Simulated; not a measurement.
Compare A (`Cc1ccc2ncccc2c1`) with its isomer B (`Cc1cccc2cccnc12`).

Program: an electronic-structure code. Geometries: PBE0-D4/def2-TZVP. ΔE: electronic, gas phase. CCSD(T)/CBS is the MP2 limit (def2-TZVPP, def2-QZVPP) plus CCSD(T) − MP2 in def2-TZVPP, frozen cores. Functionals use def2-TZVPP.

Question: Which is lower in electronic energy at CCSD(T)/CBS, and by how much? (Estimate.)

Answer: the program gave: B, by 0.5 kcal/mol.

Question: Give E(B) − E(A) in kcal/mol with HF/def2-TZVPP, CCSD(T)/def2-SVP, LDA (SPW92), MP2/def2-TZVPP, r2SCAN-D4, CCSD(T)/def2-TZVPP, PBE0-D4. (Estimate.)

Answer: the program gave: HF/def2-TZVPP 0.1, CCSD(T)/def2-SVP -0.9, LDA (SPW92) -0.8, MP2/def2-TZVPP -0.7, r2SCAN-D4 -0.5, CCSD(T)/def2-TZVPP -0.5, PBE0-D4 -0.5. The order is the other way round with HF/def2-TZVPP.

Largest T1 diagnostic: 0.011.

Leaving LDA and LC-ωPBE aside and taking each functional with its dispersion term where it has one, the values, not all of them listed here, spread over 0.3 kcal/mol, from ωB97M-V to B2PLYP.

Wall times of runs on species here (20 atoms): LC-wPBE/def2-TZVPP single point (2 runs), 4 to 4.1 s each; CCSD(T)/def2-TZVPP single point (2 runs), 36 to 44 s each. They ran on one NVIDIA H100 GPU, with 4 threads of AMD EPYC 7R13. The hosts and some GPUs were shared, so the times are rough. The program was a development build.
